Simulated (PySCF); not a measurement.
Stepwise substitution at one centre (In CH3-SH). Isolated molecules, 0 K electronic values unless said otherwise. One relaxed conformer stands for each flexible species; it need not be the lowest. Strings in code marks are SMILES.

The HOMO–LUMO gap from two functionals at the same geometries (PBE0-D4/def2-TZVP), both in PySCF: PBE-D3(BJ)/def2-TZVP and B3LYP-D3(BJ)/def2-TZVP. B3LYP has the VWN-RPA correlation part, as in Gaussian. 

```csv
species,B3LYP-D3(BJ)/def2-TZVP (eV)
0 of 3 CH3 replaced by SH (`[CH3][In]([CH3])[CH3]`),5.63
1 of 3 CH3 replaced by SH,5.58
"2 of 3 CH3 replaced by SH (`[CH3][In]([SH])[SH]` (S–In–S–H torsion 180°, S–In–S–H torsion 0°))",5.70
```

### Question
What does PBE-D3(BJ)/def2-TZVP give for each?

### Answer

- 0 of 3 CH3 replaced by SH (`[CH3][In]([CH3])[CH3]`): 4.27
- 1 of 3 CH3 replaced by SH: 4.21
- 2 of 3 CH3 replaced by SH (`[CH3][In]([SH])[SH]` (S–In–S–H torsion 180°, S–In–S–H torsion 0°)): 4.24
Over these rows, drawn at random from the members with no instability flagged (it was tested for open shells, ions and some series alone), PBE minus B3LYP-D3(BJ): mean -1.39 eV, from -1.46 eV to -1.36 eV.
